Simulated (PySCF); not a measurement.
Species: Mo(CO)6, C₆MoO₆ (singlet state).
SMILES: `[O+]#[C-]->[Mo](<-[C-]#[O+])(<-[C-]#[O+])(<-[C-]#[O+])(<-[C-]#[O+])<-[C-]#[O+]`

Computed with PBE0-D3(BJ)/def2-SVP geometry optimisation, gas phase, def2 core potentials past Kr (PySCF).

Masses are those of the commonest isotopes; rigid-rotor values at the optimised geometry. 

Q: Give the principal moments of inertia and the rotational constants in MHz.

A: Ia = 854.61, Ib = 854.89, Ic = 855.46 u·Å²; 505379 MHz·u·Å²/I gives A = 591.4, B = 591.2, C = 590.8 MHz.

Q: What kind of rotor is it?

A: A spherical top, as the point group Oh requires three equal moments.

The point group Oh allows no dipole (computed: 0.01 D), so a rigid rotor has no electric-dipole lines.

Q: Estimate the classical rotational partition function at 10 K, 50 K and 100 K.

A: Point group Oh, symmetry number σ = 24; q = (√π/σ)·√((kT/h)³/(ABC)), k/h = 20836.6 MHz/K: 489 at 10 K, 5460 at 50 K, 15500 at 100 K.

Not checked by PBE0-D3(BJ)/def2-SVP frequencies. These are rigid-rotor constants of the computed structure; measured ground-state constants (B0) also hold zero-point vibration.

Time: 2.4 min wall, 5.7 min CPU; peak memory 1.0 GiB. Hardware: an Intel Xeon Platinum 8488C with 2 threads, shared host with 192 logical CPUs at a one-minute load of 62. These figures are those of the optimisation.
